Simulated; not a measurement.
`COB(N)[SiH3]` + `OBF` → `COB(N)F` + `OB[SiH3]`  (redistribution)

Calculated with an electronic-structure code (gas phase, PBE0-D4/def2-TZVP geometries, no zero-point term in ΔE). CCSD(T)/CBS adds triple-zeta CCSD(T) − MP2 to the extrapolated MP2 energy (def2 sets, frozen cores). This one scheme is used for every species. DFT in def2-TZVPP. B3LYP here is the variant with VWN-RPA as its local correlation; programs differ in this. Each species was taken in one conformer, which may not be the lowest.

| level | ΔE (kcal/mol) |
| --- | --- |
| PBE-D4 | 6.5 |
| B3LYP-D4 | 5.4 |
| B3LYP | 4.1 |
| HF/def2-TZVPP | 1.4 |
| MP2/def2-TZVPP | 5.8 |
| CCSD/def2-TZVPP | 4.2 |
| MP2/def2-QZVPP | 5.8 |
| MP2/CBS(def2) | 5.8 |

Question: What does CCSD(T)/CBS give? (An estimate is asked.)

Answer: The calculation gave: +5.0 kcal/mol. The listed levels differ from it by 1.5, 0.4, -0.9, -3.6, 0.8, -0.8, 0.8, 0.8 kcal/mol.

Largest T1 diagnostic among the species: 0.014.

In def2-TZVPP, CCSD(T) changes the Hartree–Fock value by +3.6 kcal/mol (the triples alone add +0.8 kcal/mol) and MP2 changes it by +4.4 kcal/mol. From PBE to PBE0 (25 % exact exchange), in def2-TZVPP and without D4, ΔE moves by −0.9 kcal/mol.

CCSD(T)/CBS has its own doubt, a few kJ/mol and more with outer-core shells, so smaller differences from it don't rank the levels.

Wall times of runs on species here (5 to 13 atoms): PBE0-D4/def2-TZVPP single point (4 runs), 1.6 to 4.3 s each on 2 to 4 threads; CCSD(T)/def2-QZVPP single point (2 runs), 24 to 80 s each on 2 threads, plus one NVIDIA H100 GPU for one of the runs. They ran on various AMD EPYC, Arm Neoverse and Intel Xeon processors (where recorded). Some hosts and some GPUs were shared, and the program was a development build.
